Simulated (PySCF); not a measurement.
Members of one family of related compounds. Computed with TDDFT wB97X-D/def2-SVPD, vertical, gas phase, core orbitals frozen in the response in PySCF 2.14.0, density-fitted response routines. Geometries: PBE0-D3(BJ)/def2-SVP; one conformer of each isolated species. Triplets are in the Tamm–Dancoff approximation. Atoms past krypton carry core potentials; spin–orbit coupling is left out.

Question: Rank by computed LUMO energy, lowest first.
A. TiI2Cl2 (`[Cl][Ti]([Cl])([I])[I]`)
B. Ti(NCS)2Cl2 (`S=C=[N][Ti]([Cl])([Cl])[N]=C=S`)
C. Ti(NH2)2Cl2 (`[NH2][Ti]([NH2])([Cl])[Cl]`)
D. TiMe2Cl2 (`[CH3][Ti]([CH3])([Cl])[Cl]`)

Answer: B (-2.41 eV), A (-2.26 eV), D (-0.86 eV), C (-0.69 eV).

```tsv
SMILES	LUMO (eV)	first f ≥ 0.01 (nm)	gap (eV)	T1 (eV)	S1 (eV)	α (au)	S1 mainly
S=C=[N][Ti]([Cl])([Cl])[N]=C=S	-2.41	365	7.39	3.05	3.33	179.6	H→L+1 (75%)
[Cl][Ti]([Cl])([I])[I]	-2.26	402	7.43	2.70	3.00	141.5	H→L+1 (95%)
[CH3][Ti]([CH3])([Cl])[Cl]	-0.86	232	9.63	3.20	3.51	92.6	H-1→L+1 (87%)
[NH2][Ti]([NH2])([Cl])[Cl]	-0.69	257	9.22	3.71	4.10	83.5	H→L (95%)
```

H and L stand for HOMO and LUMO.

- `S=C=[N][Ti]([Cl])([Cl])[N]=C=S`: for S1 the Löwdin share of titanium is at most 13% in HOMO and 65% in LUMO+1 (ligand-to-metal charge transfer by this measure).
- `[Cl][Ti]([Cl])([I])[I]`: for S1 the Löwdin share of titanium is at most 4% in HOMO and 77% in LUMO+1 (ligand-to-metal charge transfer by this measure).
- `[CH3][Ti]([CH3])([Cl])[Cl]`: for S1 the Löwdin share of titanium is 36% in HOMO-1 and 83% in LUMO+1.
- `[NH2][Ti]([NH2])([Cl])[Cl]`: for S1 the Löwdin share of titanium is 5% in HOMO and 76% in LUMO (ligand-to-metal charge transfer by this measure).

Cost: 4 timed runs behind this (TDDFT wB97X-D/def2-SVPD; inputs of 5 to 11 atoms) took 25 s to 2.6 min of wall time each, on one thread of various Arm Neoverse processors. The hosts were shared with other jobs.
